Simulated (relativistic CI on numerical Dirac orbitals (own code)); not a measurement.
**Es XXIII: computed level list**

Method of calculation: Dirac-Coulomb-Breit CI, separate exchange-only KLI orbitals for each configuration, model QED (radiative potential, 1s self-energy scaled to tabulated hydrogen-like ionisation energies), unscaled Slater integrals (own radial code, finite nucleus).

Configuration list (outside the closed core [Kr] 4d10): 4f14 5s2 5p6 5d9, 4f14 5s2 5p6 5d8 5f, 4f14 5s2 5p5 5d10, 4f14 5s2 5p6 5d8 6s, 4f14 5s2 5p6 5d8 5g, 4f14 5s 5p6 5d10, 4f14 5s2 5p5 5d9 5f, 4f14 5s2 5p6 5d8 6p, 4f14 5s2 5p6 5d7 5f 6s, 4f14 5s2 5p6 5d7 6s 6p, 4f14 5s2 5p6 5d8 6d, 4f14 5s2 5p5 5d9 5g, 4f14 5s 5p6 5d9 5f, 4f14 5s2 5p5 5d9 6s, 4f14 5s2 5p6 5d8 7s, 4f14 5s2 5p6 5d7 5f 5g, 4f14 5s2 5p6 5d8 6f, 4f14 5s2 5p6 5d8 7p, 4f14 5s2 5p6 5d8 7f, 4f14 5s2 5p5 5d9 6d, 4f14 5s2 5p6 5d8 8p, 4f13 5s2 5p6 5d10, 4f14 5s 5p6 5d8 6s 6p, 4f14 5s2 5p6 5d7 6s2, 4f14 5s2 5p6 5d6 5f 6s2, 4f14 5s2 5p6 5d6 5g 6s2, 4f14 5s2 5p5 5d7 5f 6s2, 4f14 5p6 5d10 6s, 4f14 5p5 5d10 5f 6s. Double excitations out of closed p, d and f shells are left out; levels of such configurations are missing from the list, as are those of other unlisted configurations, and high levels can miss mixing partners.

The lowest level is 4f14 5s2 5p6 5d9 2D_5/2, with 100 % of that term; Hund's rules for 4f14 5s2 5p6 5d9 give 2D with J = 5/2, in agreement.

```
No.        Configuration  Term     J   E (eV)    %  Landé g     jj configuration (%)
  1     4f14 5s2 5p6 5d9    2D   5/2    0.000  100    1.198            5d5/2^5 (100)
  2     4f14 5s2 5p6 5d9    2D   3/2   15.975  100    0.797    5d3/2^3 5d5/2^6 (100)
  3           5d8(3F) 6s    4F   9/2  133.978   88    1.306          5d5/2^4 6s (99)
  4    4f14 5s2 5p5 5d10   2P°   3/2  134.861   65    1.373             5p3/2^3 (65)
  5           5d8(3F) 6s    2F   7/2  135.730   58    1.132          5d5/2^4 6s (99)
  6           5d8(1D) 6s    2D   5/2  136.725   47    1.357         5d5/2^4 6s (100)
  7           5d8(1D) 6s    2D   3/2  137.527   51    0.985          5d5/2^4 6s (99)
  8           5d8(3F) 5f   4F°   5/2  138.197   29    1.160       5d5/2^4 5f5/2 (98)
  9           5d8(3F) 5f   4F°   7/2  138.955   48    1.205       5d5/2^4 5f5/2 (86)
 10           5d8(3F) 5f   4D°   3/2  139.756   27    1.317       5d5/2^4 5f5/2 (73)
 11           5d8(3F) 5f   4F°   9/2  140.842   38    1.189       5d5/2^4 5f5/2 (75)
 12           5d8(1D) 5f   2F°   5/2  140.961   38    1.129       5d5/2^4 5f5/2 (84)
 13           5d8(3F) 5f   2I°  13/2  140.975   39    1.081       5d5/2^4 5f5/2 (98)
 14           5d8(3F) 5f   4H°  11/2  141.885   42    1.128       5d5/2^4 5f5/2 (88)
 15           5d8(1S) 6s    2S   1/2  142.049   46    2.101          5d5/2^4 6s (97)
 16           5d8(3F) 5f   4I°  15/2  142.797   85    1.179       5d5/2^4 5f7/2 (99)
 17           5d8(3F) 5f   4D°   7/2  142.799   30    1.170       5d5/2^4 5f5/2 (69)
 18           5d8(1G) 5f   2P°   1/2  142.901   45    1.262       5d5/2^4 5f7/2 (98)
 19           5d8(1D) 5f   2D°   3/2  143.243   48    0.962       5d5/2^4 5f5/2 (87)
 20           5d8(3F) 5f   2G°   9/2  143.522   49    1.099       5d5/2^4 5f7/2 (74)
 21           5d8(3F) 5f   4H°  13/2  143.928   68    1.176       5d5/2^4 5f7/2 (97)
 22           5d8(1D) 5f   2H°   9/2  144.661   29    1.044       5d5/2^4 5f5/2 (90)
 23           5d8(1D) 5f   2P°   1/2  145.114   50    0.449       5d5/2^4 5f5/2 (98)
 24           5d8(3F) 5f   2F°   7/2  145.413   40    1.048       5d5/2^4 5f7/2 (70)
 25           5d8(3F) 5f   2H°  11/2  145.742   46    1.144       5d5/2^4 5f7/2 (88)
 26           5d8(1S) 5f   2F°   5/2  147.498   30    1.120       5d5/2^4 5f7/2 (64)
 27           5d8(1D) 5f   2G°   9/2  147.717   42    1.130       5d5/2^4 5f7/2 (91)
 28           5d8(3F) 5f   4G°  11/2  148.905   48    1.159       5d5/2^4 5f7/2 (97)
 29  4f14 5s2 5p6 5d8 5f   2P°   3/2  149.038   25    1.341       5d5/2^4 5f7/2 (48)
 30           5d8(3F) 6s    4F   7/2  149.802   71    1.205  5d3/2^3 5d5/2^5 6s (99)
```

Energies count from the lowest computed level; ° marks odd parity. Percentages are summed over parent terms; the parents shown are those of the largest component, closed shells are left out there. Filled j subshells are mostly left out of the jj labels.

The mean weight of the leading LS term, summed over parents, in these 30 levels is 51 %, and that of the leading jj configuration (from the same eigenvectors) 88 %, so jj coupling describes them better and the LS labels are nominal.

At this charge energies of transitions that change n are usually good to better than 1 %, and those within a shell (Δn = 0) to a few per cent.

LS names give the leading component of a level, which can be under half, so a name can repeat, a term be missing and a line seem to break the LS rules.

Time and hardware: the calculation behind this took 10 s on one thread of Arm Neoverse V2. The host was shared with other jobs, which can slow a run.
